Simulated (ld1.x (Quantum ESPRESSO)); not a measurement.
## Plane-wave convergence, TM potential for Cm (Z = 96)

Cm, norm-conserving Troullier–Martins (Kleinman–Bylander form), made with ld1.x (Quantum ESPRESSO) 7.5 (PBE, scalar-relativistic). Core [Xe] 4f14 5d10, reference 5f8 6s2 6p6 6d0 7s2 7p0. Waves: 6s (bound): rc 1.65 bohr; 6p (bound): rc 1.80 bohr; 6d (bound, empty): rc 4.20 bohr; 5f (bound): rc 1.70 bohr. Local part: all-electron potential smoothed inside 1.90 bohr (lloc = -1). Core correction: none.

Occupied shells without a wave of their own: 7s. They enter only through the test configuration that unscreens the potential.

The pseudo-atom Hamiltonian at the reference potential is diagonalised in spherical Bessel functions j_l(qr) that vanish at 20 bohr, with q² up to the cutoff. All-electron valence levels (Ry): 6s -3.8686, 7s -0.2871, 6p -1.7132, 7p -0.0672, 6d -0.0761, 5f -0.2252.

Task: How do the lowest levels (Ry) of each channel move with the cutoff, and are there ghosts?

Result:

| cutoff (Ry) | s #1 | s #2 | s #3 | p #1 | p #2 | p #3 | d #1 | d #2 | f #1 | f #2 | Σ f·Δε (mRy) |
| --- | --- | --- | --- | --- | --- | --- | --- | --- | --- | --- | --- |
| 8 | -3.4434 | -0.2589 | 0.0058 | -1.6347 | -0.0641 | 0.0566 | -0.0738 | 0.0575 | 0.0965 | 0.2076 | 3961.2 |
| 15 | -3.7074 | -0.2750 | 0.0034 | -1.6580 | -0.0657 | 0.0558 | -0.0761 | 0.0571 | 0.0964 | 0.2073 | 3260.5 |
| 30 | -3.8425 | -0.2862 | 0.0018 | -1.7098 | -0.0676 | 0.0551 | -0.0762 | 0.0571 | 0.0964 | 0.2067 | 2656.9 |
| 45 | -3.8584 | -0.2895 | 0.0013 | -1.7113 | -0.0677 | 0.0551 | -0.0762 | 0.0571 | 0.0962 | 0.2031 | 2608.3 |
| 60 | -3.8671 | -0.2912 | 0.0010 | -1.7130 | -0.0678 | 0.0550 | -0.0762 | 0.0571 | 0.0036 | 0.0973 | 1836.5 |
| 90 | -3.8682 | -0.2913 | 0.0009 | -1.7132 | -0.0678 | 0.0550 | -0.0762 | 0.0571 | -0.2163 | 0.0967 | 73.2 |
| 140 | -3.8686 | -0.2914 | 0.0009 | -1.7133 | -0.0678 | 0.0550 | -0.0762 | 0.0571 | -0.2251 | 0.0967 | 1.2 |
| 200 | -3.8686 | -0.2914 | 0.0009 | -1.7133 | -0.0678 | 0.0550 | -0.0762 | 0.0571 | -0.2253 | 0.0967 | 0.2 |
| 400 | -3.8686 | -0.2914 | 0.0009 | -1.7133 | -0.0678 | 0.0550 | -0.0762 | 0.0571 | -0.2253 | 0.0967 | 0.0 |

Result: no extra level below or beside the all-electron valence levels (s, p, d, f tested); 10 mRy is reached at 110 Ry and 1 mRy at 160 Ry.

Its largest configuration-test error is -358 meV.

Time and hardware: the run behind this took 2.9 s (wall time) on one thread (processor not recorded).
